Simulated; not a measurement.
Program: an electronic-structure code.

Input:

```yaml
crystal:
  lattice:
    - [10.04, 0.0, 0.0]
    - [-5.02, 8.694895, 0.0]
    - [0.0, 0.0, 13.0]
  atoms:
    - { symbol: B, position: [0.0009333, 0.00107783, 0.07504198] }
    - { symbol: "N", position: [0.16731519, 0.08461032, 0.07397783] }
    - { symbol: B, position: [0.00107357, 0.25290601, 0.07846492] }
    - { symbol: "N", position: [0.1673884, 0.33465492, 0.07193209] }
    - { symbol: B, position: [0.00109393, 0.50152228, 0.07647704] }
    - { symbol: "N", position: [0.16759921, 0.58481796, 0.07049256] }
    - { symbol: B, position: [0.00047504, 0.75093153, 0.07391658] }
    - { symbol: "N", position: [0.167364, 0.8347562, 0.07305831] }
    - { symbol: B, position: [0.25016481, 0.00107817, 0.07504757] }
    - { symbol: "N", position: [0.41738823, 0.08444774, 0.07935403] }
    - { symbol: B, position: [0.25072888, 0.25143886, 0.07240686] }
    - { symbol: "N", position: [0.41728534, 0.33465517, 0.07194103] }
    - { symbol: B, position: [0.25049192, 0.50128297, 0.07051127] }
    - { symbol: "N", position: [0.41733041, 0.58464216, 0.06949904] }
    - { symbol: B, position: [0.24958965, 0.75053614, 0.07115597] }
    - { symbol: "N", position: [0.41663683, 0.83382093, 0.07197627] }
    - { symbol: B, position: [0.49575124, -0.00214429, 0.08032684] }
    - { symbol: "N", position: [0.66514465, 0.08026853, 0.09529247] }
    - { symbol: B, position: [0.50185036, 0.25290667, 0.07848026] }
    - { symbol: "N", position: [0.66672422, 0.33658185, 0.08344242] }
    - { symbol: B, position: [0.50080948, 0.50128282, 0.07051644] }
    - { symbol: "N", position: [0.66723691, 0.58481623, 0.07049935] }
    - { symbol: B, position: [0.50022317, 0.75042765, 0.07131755] }
    - { symbol: "N", position: [0.66720142, 0.8338178, 0.07196995] }
    - { symbol: B, position: [0.75212246, -0.00214811, 0.08032027] }
    - { symbol: "N", position: [0.91707862, 0.08444777, 0.07934321] }
    - { symbol: B, position: [0.75451827, 0.25901628, 0.10746111], spin: 0.06 }
    - { symbol: "N", position: [0.91987413, 0.33658229, 0.08341881] }
    - { symbol: B, position: [0.75044561, 0.50152066, 0.07648683] }
    - { symbol: "N", position: [0.91756665, 0.58511532, 0.07661012] }
    - { symbol: B, position: [0.75096494, 0.75053421, 0.07115581] }
    - { symbol: "N", position: [0.91741062, 0.83475569, 0.07305762] }
    - { symbol: B, position: [0.69095724, 0.13180821, 0.21504827], spin: 0.18 }
magnetization:
  spin_polarized: true
total_charge: 12
basis:
  ecutwfc: 420.0
kpoints:
  mp_grid: { grid: [2, 2, 1] }
hamiltonian:
  xc: pbe
  dispersion: d3bj
scf:
  occupations: { method: gaussian, width: 0.02 }
  lower_state_search: "off"
  max_iter: 52
neb:
  images: 3
  f_tol: 0.05
  initial_path: idpp
  max_iterations: 8
  final_atoms:
    - { symbol: B, position: [0.00047504, 0.00093153, 0.07391658] }
    - { symbol: "N", position: [0.167364, 0.0847562, 0.07305831] }
    - { symbol: B, position: [0.0009333, 0.25107783, 0.07504198] }
    - { symbol: "N", position: [0.16731519, 0.33461032, 0.07397783] }
    - { symbol: B, position: [0.00107357, 0.50290601, 0.07846492] }
    - { symbol: "N", position: [0.1673884, 0.58465492, 0.07193209] }
    - { symbol: B, position: [0.00109393, 0.75152228, 0.07647704] }
    - { symbol: "N", position: [0.16759921, 0.83481796, 0.07049256] }
    - { symbol: B, position: [0.24958965, 0.00053614, 0.07115597] }
    - { symbol: "N", position: [0.41663683, 0.08382093, 0.07197627] }
    - { symbol: B, position: [0.25016481, 0.25107817, 0.07504757] }
    - { symbol: "N", position: [0.41738823, 0.33444774, 0.07935403] }
    - { symbol: B, position: [0.25072888, 0.50143886, 0.07240686] }
    - { symbol: "N", position: [0.41728534, 0.58465517, 0.07194103] }
    - { symbol: B, position: [0.25049192, 0.75128297, 0.07051127] }
    - { symbol: "N", position: [0.41733041, 0.83464216, 0.06949904] }
    - { symbol: B, position: [0.50022317, 0.00042765, 0.07131755] }
    - { symbol: "N", position: [0.66720142, 0.0838178, 0.07196995] }
    - { symbol: B, position: [0.49575124, 0.24785571, 0.08032684] }
    - { symbol: "N", position: [0.66514465, 0.33026853, 0.09529247] }
    - { symbol: B, position: [0.50185036, 0.50290667, 0.07848026] }
    - { symbol: "N", position: [0.66672422, 0.58658185, 0.08344242] }
    - { symbol: B, position: [0.50080948, 0.75128282, 0.07051644] }
    - { symbol: "N", position: [0.66723691, 0.83481623, 0.07049935] }
    - { symbol: B, position: [0.75096494, 0.00053421, 0.07115581] }
    - { symbol: "N", position: [0.91741062, 0.08475569, 0.07305762] }
    - { symbol: B, position: [0.75212246, 0.24785189, 0.08032027] }
    - { symbol: "N", position: [0.91707862, 0.33444777, 0.07934321] }
    - { symbol: B, position: [0.75451827, 0.50901628, 0.10746111] }
    - { symbol: "N", position: [0.91987413, 0.58658229, 0.08341881] }
    - { symbol: B, position: [0.75044561, 0.75152066, 0.07648683] }
    - { symbol: "N", position: [0.91756665, 0.83511532, 0.07661012] }
    - { symbol: B, position: [0.69095724, 0.38180821, 0.21504827] }
  order_check: true
```

Command:

```bash
$ dft run input.yaml --threads 4 --pin off --max-ram 10240MiB --backend cpu --events-out ev --progress --plain --runs-dir out
```

Question: Does this input run?

Answer: The run did not converge.

```
[...]
Error: did not converge after 52 iterations: magnetization_residual = 7.06e-4 (threshold 1.00e-7), under the density mixer `msr1`, which `scf.mixing.algorithm: auto` chose by the deck's other keys (type `scf.mixing.algorithm: msr1` to keep it); raise `scf.max_iter`, which need not help a stalled SCF, or adjust the mixing (`scf.mixing`) or, under a smearing, its width (`scf.occupations.width`, in either direction: another width is another result); this run sums exchange and correlation on more …
```

Cost: the PBE-D3(BJ) path search behind this (33 atoms in its input) lasted 53 s of wall time on 4 threads of Intel Xeon Platinum 8259CL (Skylake/Cascade Lake), with a peak memory of 2.7 GiB. The host was shared, and the program was a development build.
